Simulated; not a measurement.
Coupled-cluster diagnostics for the cluster B₄C⁺.

Geometry of the doublet (PBE0-D4/def2-SVP):

```xyz
5

B    -0.461   -0.468    0.984
B     0.728    0.151   -0.414
B    -1.153    0.234   -0.261
B     1.161   -0.603    0.978
C    -0.275    0.686   -1.288
```

Correlated methods freeze 5 core orbitals. In CCSD on the charge 1 doublet the largest single amplitude is 0.20, so its Hartree–Fock determinant may place the open shell otherwise than the density functionals do. Another isomer (doublet) lies 0.36 eV lower at PBE0-D4/def2-TZVP; other spin states weren't run for this one.

**Question.** Estimate the CCSD(T) correlation energy, the shares of MP2 and (T), T1 and the reference's ⟨S²⟩ for: charge 1, doublet, own geometry in def2-TZVPP; and the rough time on 4 threads of Arm Neoverse V2 on a shared host.

**Answer.** 
```json
{"state": "charge 1, doublet, own geometry", "basis": "def2-TZVPP", "correlation (eV)": "-13.366", "MP2 share (%)": "82.2", "(T) share (%)": "7.4", "T1": "0.076", "⟨S²⟩ (pure)": "1.59 (0.75)", "wall time": "33 s", "remarks": "large T1 (0.076), spin-contaminated (⟨S²⟩ 1.59)"}
```
Customary marks for T1 are 0.02 (closed shells), 0.045 (open shells) and about 0.05 (3d metals). T1 exceeds 0.02 in 1 of 1 rows and 0.045 in 1; the higher it lies, the less the single-reference result can be trusted.
